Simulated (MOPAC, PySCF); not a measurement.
C$_{9}$H$_{10}$BNSi, SMILES `Bc1ccc([SiH3])c2ncccc12`, neutral singlet in the gas phase. 

Cartesian coordinates (Å):
```xyz
22

B     -2.7439    -1.8124    -0.0927
C     -1.2982    -1.2848     0.0100
C     -0.2650    -2.2128     0.2379
C      1.0959    -1.8354     0.3434
C      1.4729    -0.4986     0.2243
Si     3.2606     0.1270     0.3460
C      0.4598     0.4889    -0.0062
N      0.8924     1.7808    -0.1116
C     -0.0065     2.7290    -0.3246
C     -1.3984     2.4709    -0.4496
C     -1.8533     1.1647    -0.3450
C     -0.9247     0.1106    -0.1157
H     -2.9388    -3.0073     0.0352
H     -3.7003    -1.0892    -0.2972
H     -0.5326    -3.2766     0.3369
H      1.8593    -2.6094     0.5212
H      3.7072     0.7806    -0.9293
H      4.1191    -1.0902     0.5835
H      3.4418     1.0677     1.5015
H      0.3723     3.7641    -0.4050
H     -2.0964     3.3027    -0.6265
H     -2.9230     0.9296    -0.4366
```
Charge 0, spin multiplicity 1.

All levels are single points at this geometry (PBE-D3(BJ)/def2-SVP); Pople sets use spherical d functions. Orbital energies aren't observables, and empty levels follow the basis.

B3LYP/3-21G in PySCF gives HOMO (eV) = -6.88.

Problem. Estimate the HOMO (eV) from each of these levels: PBE-D3(BJ)/def2-TZVP in PySCF; B3LYP/LANL2DZ in PySCF; BP86/6-31G* in PySCF; M06-2X/6-31G* in PySCF; SVWN5/6-31G* in PySCF; HF/STO-3G in PySCF; PM6 in MOPAC; PM7 in MOPAC.

Solution. 
```json
[
 {"level": "PBE-D3(BJ)/def2-TZVP in PySCF", "HOMO (eV)": "-6.24"},
 {"level": "B3LYP/LANL2DZ in PySCF", "HOMO (eV)": "-6.95"},
 {"level": "BP86/6-31G* in PySCF", "HOMO (eV)": "-6.11"},
 {"level": "M06-2X/6-31G* in PySCF", "HOMO (eV)": "-7.98"},
 {"level": "SVWN5/6-31G* in PySCF", "HOMO (eV)": "-6.09"},
 {"level": "HF/STO-3G in PySCF", "HOMO (eV)": "-6.58"},
 {"level": "PM6 in MOPAC", "HOMO (eV)": "-9.31"},
 {"level": "PM7 in MOPAC", "HOMO (eV)": "-9.28"}
]
```
